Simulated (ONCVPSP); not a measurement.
# Logarithmic derivatives: Cr, ONCV

```
Element                 : chromium
Generator               : ONCVPSP 4.0.1
Type                    : optimised norm-conserving Vanderbilt (ONCV)
Functional              : PBE
Relativity              : fully relativistic
Frozen core             : [Ne]
Valence charge          : 14
Reference configuration : 3s2 3p6 3d5 4s1
Partial waves           : 3s+4s: rc 1.75 bohr, ncon 4, nbas 9, qcut 8.1 1/bohr, 2 projectors; 3p: rc 1.25 bohr, ncon 4, nbas 7, qcut 11.4 1/bohr, 2 projectors, debl 3.5 Ha; 3d: rc 2.15 bohr, ncon 3, nbas 8, qcut 7 1/bohr, 1 projector
Local potential         : polynomial inside 0.80 bohr (lpopt 2, dvloc0 0 Ha)
Core correction         : none
```

Open shells are filled in proportion to 2j + 1.

The phase is arctan(r·R′/R) of the radial function R(r), unwrapped; energies in Ha, scanned from -4 to 5 Ha. A pole is an energy at which the radial function vanishes at the test radius. The pseudo phase is shifted by a multiple of π to meet the all-electron one at the reference energy, and phase errors are pseudo minus all-electron; the curves can meet again beyond the range given. Levels narrower than the energy grid can be missing from the lists of poles.

```
channel  radius (bohr)  reference energy (Ha)  poles, all-electron  poles, pseudo  unbroken range about the reference energy with phases within 0.05 rad  phase error 1 Ha above the reference energy (rad)
      s           1.78                  -0.15          -2.56, 4.42    -2.56, 4.31                                                        the whole range                                             -0.001
   p3/2           1.27                  -1.66                -0.15          -0.15                                                        the whole range                                             -0.000
   p1/2           1.27                  -1.69                -0.23          -0.23                                                        the whole range                                             -0.000
   d5/2           2.18                  -0.11           0.12, 3.47     0.13, 4.78                                                              below 0.5                                             +0.216
   d3/2           2.18                  -0.11           0.12, 3.46     0.12, 4.78                                                              below 0.5                                             +0.217
```

Phases in the s channel:

```
E (Ha)  all-electron  pseudo
 -3.98         1.228   1.228
 -3.50         1.118   1.118
 -3.02         0.394   0.394
 -2.54        -1.583  -1.583
 -2.06        -1.782  -1.782
 -1.58        -1.887  -1.887
 -1.10        -1.998  -1.998
 -0.62        -2.162  -2.162
 -0.14        -2.467  -2.467
  0.34        -3.076  -3.076
  0.82        -3.791  -3.792
  1.30        -4.190  -4.191
  1.78        -4.386  -4.388
  2.26        -4.497  -4.499
  2.74        -4.570  -4.572
  3.22        -4.622  -4.625
  3.70        -4.662  -4.667
  4.18        -4.697  -4.703
  4.66        -4.728  -4.737
```

Timing: the ONCVPSP run behind this needed 6.4 s of wall time on one thread (processor not recorded).
